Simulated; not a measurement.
System: BNH₄, net charge 0, triplet state. 
Coordinates optimised at B3LYP-D3(BJ)/def2-TZVP:
```
N
H 1 1.0113
H 1 1.0168 2 112.37
B 1 1.4430 2 123.77 3 -180.00
H 4 1.2379 1 114.25 2 124.29
H 4 1.2379 5 97.76 1 -121.07
```
Charge 0, spin multiplicity 3.

Question: Give the harmonic wavenumbers at B3LYP-D3(BJ)/def2-TZVP (finite differences of forces, unscaled).

Answer: 400, 597, 672, 739, 794, 966, 1089, 1601, 2169, 2256, 3437, 3569 cm⁻¹. Zero-point energy 26.1 kcal/mol.

Question: From these and the geometry, give the ideal-gas thermochemistry at 298.15 K and 1 atm (rigid rotor, harmonic oscillator).

Answer: Point group Cs, rotational symmetry number 1. Rotational constants 133.8, 24.05, 23.74 GHz. S(trans) 36.01, S(rot) 18.98, S(vib) 2.42, S(elec, spin only) 2.18, S 59.6 cal/(mol K). H(298) - H(0) 2.90 kcal/mol; G - E(el) 11.3 kcal/mol.
